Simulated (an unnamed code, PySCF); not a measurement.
C2H10FNSi2. Atoms are numbered in the order given.

```xyz
16

F     -2.7071     1.0232     0.9966
C     -2.5363    -0.2312     0.4113
Si    -1.2044    -0.1169    -0.9469
N      0.3558     0.3656    -0.3717
C      1.1786    -0.4141     0.5482
Si     3.0238    -0.2385     0.1244
H     -3.5053    -0.5711    -0.0017
H     -2.2497    -0.9540     1.1984
H     -1.6331     0.9039    -1.9414
H     -1.1160    -1.4800    -1.5560
H      0.5839     1.3548    -0.3969
H      1.0027    -0.1636     1.6148
H      0.9187    -1.4834     0.4491
H      3.8747    -0.9201     1.1462
H      3.3724     1.2141     0.0978
H      3.2996    -0.8213    -1.2195
```
Charge 0, spin multiplicity 1.

Geometry: B3LYP-D3(BJ)/def2-SVP. The structure was generated by enumeration, and PubChem lists no compound with its InChIKey, so it may never have been made. Other conformers were not sampled.

Vertical ionisation energy (IE) and electron affinity (EA) in eV. Rows of orbital energies are one-electron estimates. Where ΔSCF, EOM or ADC give a negative EA the extra electron is unbound and the value depends on the basis.

| level | IE | EA |
|---|---|---|
| −ε(HOMO), −ε(LUMO), B3LYP/def2-TZVP (PySCF) | 6.55 | -0.03 |
| −ε(HOMO), −ε(LUMO), PBE/def2-TZVP (PySCF) | 5.46 | 0.57 |
| ΔSCF, PBE0/def2-SVPD (unnamed code), final states of multiplicity 2 and 2 | 8.61 | -1.33 |
| ΔSCF, PBE/def2-SVPD (unnamed code), final states of multiplicity 2 and 2 | [?] | [?] |

Question: What belongs in the gaps? (The exact figures need the calculation; the answer reports its results.)

Answer: 
- ΔSCF, PBE/def2-SVPD (unnamed code), final states of multiplicity 2 and 2, IE: 8.33
- ΔSCF, PBE/def2-SVPD (unnamed code), final states of multiplicity 2 and 2, EA: -1.09

Question: What vertical singlet–triplet gap does ΔSCF give with PBE0/def2-SVPD (unnamed code) and with PBE/def2-SVPD (unnamed code)? (Estimate from the structure and the level; the computed values follow.)

Answer: 5.35 and 4.94 eV (triplet above singlet where positive).
